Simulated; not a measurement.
Values are calculated unless marked as measured or tabulated.
All-electron atom: Pm3+ in [Kr] 4d10 4f4 5s1 5p6 6p1 (not the ground configuration).

Code: a radial shooting solver on a logarithmic mesh with Libxc functionals. Model: Dirac Kohn-Sham, LDA (Slater exchange, Perdew-Wang correlation), spin-unpolarised, spherical densities, finite nucleus; open shells fill j = l - 1/2 first; Fermi nuclear charge, rms radius 4.962 fm.

Energy parts (eV):
| part | energy |
|---|---|
| total | -272550.42 |
| kinetic | 294612.68 |
| electron-nucleus | -664850.46 |
| Hartree | 103705.20 |
| exchange-correlation | -6017.84 |

Orbitals (lengths in bohr, moments of r in powers of bohr; <r^-3> diverges for s and p1/2):
orbital  occ.  eigenvalue (eV)      <r>  <r^-3>  small-component weight
1s1/2       2        -44968.95  0.02320       -                5.12e-02
2s1/2       2        -7341.987  0.09853       -                1.12e-02
2p1/2       2        -6958.121  0.08248       -                1.13e-02
2p3/2       4        -6398.612  0.08900    8403                1.05e-02
3s1/2       2        -1631.432   0.2605       -                3.49e-03
3p1/2       2        -1466.380   0.2500       -                3.44e-03
3p3/2       4        -1353.941   0.2626    1739                3.23e-03
3d3/2       4        -1065.797   0.2340   289.1                3.11e-03
3d5/2       6        -1041.407   0.2380   260.1                3.05e-03
4s1/2       2        -355.0145   0.5924       -                1.10e-03
4p1/2       2        -292.1549   0.6070       -                1.03e-03
4p3/2       4        -267.3436   0.6356   384.5                9.60e-04
4d3/2       4        -163.6168   0.6790   53.76                8.06e-04
4d5/2       6        -159.1822   0.6891   47.78                7.87e-04
4f5/2       4         -39.4405   0.9060   6.454                4.58e-04
4f7/2       0         -38.8932   0.9145   6.265                4.51e-04
5s1/2       1         -75.7307    1.385       -                2.56e-04
5p1/2       2         -57.6705    1.525       -                2.12e-04
5p3/2       4         -53.7275    1.599   60.95                1.95e-04
5d3/2       0         -29.0084    2.103   5.524                1.14e-04
5d5/2       0         -28.5581    2.133   4.906                1.11e-04
6s1/2       0         -24.6433    3.116       -                6.23e-05
6p1/2       1         -19.8532    3.531       -                5.03e-05
6p3/2       0         -19.0712    3.657   12.30                4.77e-05

The highest occupied level is 6p1/2 at -19.853 eV. The configuration is held as typed, so some empty levels lie below it. The density falls to 0.001 e/bohr^3 at r = 4.40 bohr. Summed over all electrons, <r^2> = 47.20 bohr^2, which gives a Langevin (diamagnetic) susceptibility term of -37.4 x 10^-6 cm^3/mol.

Time and hardware: the run behind this needed 0.13 s of wall time on one thread (processor not recorded).
